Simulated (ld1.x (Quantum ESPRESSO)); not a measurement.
# Pseudopotential generation for thallium: ultrasoft, PBE, scalar-relativistic.

- Element: Tl (Z = 81)
- Generator: ld1.x (Quantum ESPRESSO) 7.5
- Type: ultrasoft
- Functional: PBE
- Relativity: scalar-relativistic
- Frozen core: [Xe] 4f14
- Valence charge: 13
- Reference configuration: 5d10 6s2 6p1
- Partial waves: 6s (bound): rcut 1.40, rcutus 1.70 bohr; 6s channel at 2.9 Ry: rcut 1.40, rcutus 1.70 bohr; 6p (bound): rcut 2.45, rcutus 2.95 bohr; 6p channel at 0.2 Ry: rcut 2.45, rcutus 2.95 bohr; 5d (bound): rcut 1.25, rcutus 1.35 bohr; 5d channel at 0.35 Ry: rcut 1.25, rcutus 1.35 bohr
- Local potential: all-electron potential smoothed inside 2.05 bohr (lloc = -1)
- Core correction: a·sin(br)/r model core inside 0.80 bohr
- Augmentation charge: PSQ, radius 1.40 bohr

(1) Does the generator finish with these settings?

Answers

(1) No. ld1.x (Quantum ESPRESSO) 7.5 stopped with "compute_q_3bess: problem with the q_i coefficients": no Bessel wave vectors were found for the pseudised augmentation function at its matching radius. Before that it printed "qmax not found".

Cost: the calculation behind this lasted 0.86 s of wall time on one thread (processor not recorded).
